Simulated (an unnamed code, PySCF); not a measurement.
Gd(MeCOO)3 in two programs

Gd(MeCOO)3 (singlet in the valence; each metal's 4f electrons, 7 of them, lie in its core potential, out of spins and levels), relaxed with PySCF 2.14.0, RKS PBE, Gd lcecp-1-SVP with ECP53, O def2-SVP, C def2-SVP, H def2-SVP; non-relativistic Hamiltonian with scalar-relativistic core potentials where named; density fitting; no spin-orbit coupling:

```xyz
22

Gd    0.0000    0.0000   -0.0048
O     2.0780   -0.1906    1.0820
O     2.0822    0.1652   -1.1111
C     2.7241   -0.0117   -0.0147
C     4.2305    0.0074    0.0023
H     4.6405    0.0100   -1.0226
H     4.5686    0.9177    0.5384
H     4.6088   -0.8609    0.5756
O    -0.8740    1.8949    1.0820
O    -1.1841    1.7207   -1.1111
C    -1.3519    2.3650   -0.0147
C    -2.1216    3.6600    0.0023
H    -2.3289    4.0138   -1.0226
H    -3.0790    3.4976    0.5384
H    -1.5589    4.4218    0.5757
O    -1.2041   -1.7044    1.0820
O    -0.8981   -1.8858   -1.1111
C    -1.3722   -2.3533   -0.0147
C    -2.1088   -3.6674    0.0023
H    -2.3116   -4.0238   -1.0226
H    -1.4895   -4.4153    0.5384
H    -3.0499   -3.5609    0.5757
```

There the HOMO–LUMO gap is 5.03 eV. The 4f levels lie in the core potential and are missing.

The same geometry by the unnamed code (PBE, PAW with the 4f shell of lanthanides and the 5f shell of actinides in the valence, a periodic box with 9 Å of vacuum; gaps over both spins; site moments in spheres, but by Gaussian weights under spin-orbit coupling, so that the two can't be compared; unpaired electrons at the start: 7, along z under spin-orbit coupling; the open shells may stand above their lowest state):

| spin-orbit coupling | U on f (eV) | gap (eV) | spin moment on Gd1 (μB) | orbital moment of its f shell (μB) | largest force component (eV/Å) |
| --- | --- | --- | --- | --- | --- |
| without | 0 | 2.97 | 6.81 | – | 0.31 |
| without | 5 | 4.94 | 6.87 | – | 0.31 |

Task: What does the run with spin-orbit coupling and with U = 0 eV give?

Result: gap (eV): 2.74, spin moment on Gd1 (μB): 6.60, orbital moment of its f shell (μB): 0.04, largest force component (eV/Å): 0.31. It took 2.8 min on 4 threads of Arm Neoverse V2 (shared host), peak memory 7.4 GiB.

Semilocal functionals tend to give orbital moments well under those of Hund's rules.

Without U the plane-wave gap ends on 4f levels, which the Gaussian run lacks; U moves filled and empty 4f levels apart, though the lowest empty ones can remain 4f.

The spin-orbit runs use fully relativistic datasets of their own, so changes of a few hundredths of an eV needn't come from the coupling.

No frequency check is given that shows the relaxed geometry to be a minimum, and it was reached by following one of several unstable modes of a saddle point. An lcecp potential fixes the number of 4f electrons, so in runs with it no electron can move into or out of that shell.
